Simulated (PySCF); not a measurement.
Deuteron quadrupole couplings in `CCC1=CC[P@@](C)(=S)C1`

Species: C₇H₁₃PS.
Cartesian coordinates in Å at the GFN2-xTB level; atoms count from 1:
```xyz
22
C7H13PS angstrom
C     -2.4112    1.1733    0.1978
C     -2.1694   -0.3277    0.0220
C     -0.7056   -0.6432    0.0015
C     -0.0110   -1.1238    1.0262
C      1.4534   -1.3560    0.8240
P      1.8355   -0.3527   -0.6863
C      2.0473    1.3540   -0.0443
S      3.2257   -0.9613   -1.8900
C      0.0759   -0.3951   -1.2587
H     -3.4779    1.3828    0.2136
H     -1.9642    1.7381   -0.6173
H     -1.9780    1.5175    1.1344
H     -2.6255   -0.6587   -0.9139
H     -2.6456   -0.8652    0.8440
H     -0.4557   -1.3650    1.9794
H      1.6726   -2.4078    0.6109
H      2.0615   -1.0539    1.6800
H      1.2296    1.6239    0.6203
H      2.0851    2.0364   -0.8929
H      2.9978    1.4049    0.4863
H     -0.0397   -1.2248   -1.9643
H     -0.2111    0.5237   -1.7743
```

Level: PBE0/pcSseg-1 (PySCF, non-relativistic); Q(2H) = 0.00286 b; rigid geometry, the same for H and D, with no vibrational averaging.

Question: Rank these positions by the coupling χzz of a deuteron there, largest first.
A. H17 (methylene hydrogen)
B. H21 (methylene hydrogen)
C. H10 (methyl hydrogen)
D. H15 (vinylic hydrogen)

Answer: D (223 kHz), C (212 kHz), A (205 kHz), B (201 kHz).

Question: What are Vzz, η and χzz (234.96 MHz × Q × Vzz) at all hydrogens?

Answer: 
```json
{"atom": "H10", "bonded to": "C1", "bond length (Å)": "1.087", "Vzz (au)": "0.3162", "η": "0.02", "χzz (kHz)": "212"}
{"atom": "H11", "bonded to": "C1", "bond length (Å)": "1.088", "Vzz (au)": "0.3152", "η": "0.03", "χzz (kHz)": "212"}
{"atom": "H12", "bonded to": "C1", "bond length (Å)": "1.088", "Vzz (au)": "0.3135", "η": "0.02", "χzz (kHz)": "211"}
{"atom": "H13", "bonded to": "C2", "bond length (Å)": "1.092", "Vzz (au)": "0.3019", "η": "0.02", "χzz (kHz)": "203"}
{"atom": "H14", "bonded to": "C2", "bond length (Å)": "1.091", "Vzz (au)": "0.3038", "η": "0.02", "χzz (kHz)": "204"}
{"atom": "H15", "bonded to": "C4", "bond length (Å)": "1.079", "Vzz (au)": "0.3321", "η": "0.06", "χzz (kHz)": "223"}
{"atom": "H16", "bonded to": "C5", "bond length (Å)": "1.095", "Vzz (au)": "0.2991", "η": "0.00", "χzz (kHz)": "201"}
{"atom": "H17", "bonded to": "C5", "bond length (Å)": "1.093", "Vzz (au)": "0.3056", "η": "0.01", "χzz (kHz)": "205"}
{"atom": "H18", "bonded to": "C7", "bond length (Å)": "1.088", "Vzz (au)": "0.3141", "η": "0.00", "χzz (kHz)": "211"}
{"atom": "H19", "bonded to": "C7", "bond length (Å)": "1.090", "Vzz (au)": "0.3112", "η": "0.02", "χzz (kHz)": "209"}
{"atom": "H20", "bonded to": "C7", "bond length (Å)": "1.090", "Vzz (au)": "0.3111", "η": "0.02", "χzz (kHz)": "209"}
{"atom": "H21", "bonded to": "C9", "bond length (Å)": "1.095", "Vzz (au)": "0.2992", "η": "0.00", "χzz (kHz)": "201"}
{"atom": "H22", "bonded to": "C9", "bond length (Å)": "1.092", "Vzz (au)": "0.3068", "η": "0.02", "χzz (kHz)": "206"}
```

Question: How does χzz go with the bond length over the 13 C–H bonds?

Answer: A straight-line fit has a slope of -14.0 kHz for each 0.01 Å, with a correlation coefficient of -0.99, over lengths from 1.079 to 1.095 Å. The longer bonds have the smaller couplings here.

Question: A static deuteron (I = 1) shows a doublet split by (3/2)χ, (3/4)χ(1 + η) and (3/4)χ(1 − η) with the field along z, y and x of the gradient. What are these for H18?

Answer: With |χ| = 211.0 kHz and η = 0.002: 317, 159 and 158 kHz, to first order and without motion.

The structure is a single GFN2-xTB conformer in the gas phase; no vibrational or solvent corrections. GFN2-xTB bond lengths can be off by several hundredths of an ångström, more for odd bonds, and the gradients follow them. The basis is small and wasn't made for field gradients, so the couplings can be 20 % off.

The PBE0/pcSseg-1 NMR shielding run behind this (22 atoms in its input) took 2.4 min of wall time on one thread (processor not recorded).
